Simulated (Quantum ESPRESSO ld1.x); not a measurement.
Results of a calculation; reference values are marked as such.
Species: Po49+. Configuration: [Ar] 3d10 4s2 4p5 (the NIST ground configuration). Level of theory: Dirac Kohn-Sham, BLYP, spin-unpolarised, spherical densities, point nucleus; open shells are shared between the two j in proportion to 2j + 1 (ld1.x of Quantum ESPRESSO 7.5).

Unscreened Slater integrals over Kohn-Sham orbitals (eV). Large and small components are both included.

\begin{tabular}{lr}
integral & value \\ \hline
F0(4p3/2,4p3/2) & 69.566 \\
F2(4p3/2,4p3/2) & 35.940 \\
F0(4p3/2,4p1/2) & 71.816 \\
G2(4p3/2,4p1/2) & 35.782 \\
F0(4p3/2,4s1/2) & 71.321 \\
G1(4p3/2,4s1/2) & 47.329 \\
F0(4p3/2,3d5/2) & 88.201 \\
F2(4p3/2,3d5/2) & 25.664 \\
G1(4p3/2,3d5/2) & 8.2045 \\
G3(4p3/2,3d5/2) & 8.3547 \\
F0(4p3/2,3d3/2) & 88.738 \\
F2(4p3/2,3d3/2) & 25.159 \\
G1(4p3/2,3d3/2) & 8.1799 \\
G3(4p3/2,3d3/2) & 8.1847 \\
F0(4p1/2,4p1/2) & 74.440 \\
F0(4p1/2,4s1/2) & 73.836 \\
G1(4p1/2,4s1/2) & 48.952 \\
F0(4p1/2,3d5/2) & 93.161 \\
G3(4p1/2,3d5/2) & 9.2552 \\
F0(4p1/2,3d3/2) & 93.763 \\
G1(4p1/2,3d3/2) & 9.1082 \\
F0(4s1/2,4s1/2) & 73.314 \\
F0(4s1/2,3d5/2) & 91.636 \\
G2(4s1/2,3d5/2) & 8.8404 \\
F0(4s1/2,3d3/2) & 92.177 \\
G2(4s1/2,3d3/2) & 8.6933 \\
F0(3d5/2,3d5/2) & 160.55 \\
F2(3d5/2,3d5/2) & 82.462 \\
F4(3d5/2,3d5/2) & 53.210 \\
F0(3d5/2,3d3/2) & 163.02 \\
F2(3d5/2,3d3/2) & 83.222 \\
G2(3d5/2,3d3/2) & 81.210 \\
G4(3d5/2,3d3/2) & 52.371 \\
F0(3d3/2,3d3/2) & 165.65 \\
F2(3d3/2,3d3/2) & 84.176 \\
\end{tabular}

Run time: the run behind this needed 0.89 s (wall time) on one thread (processor not recorded).
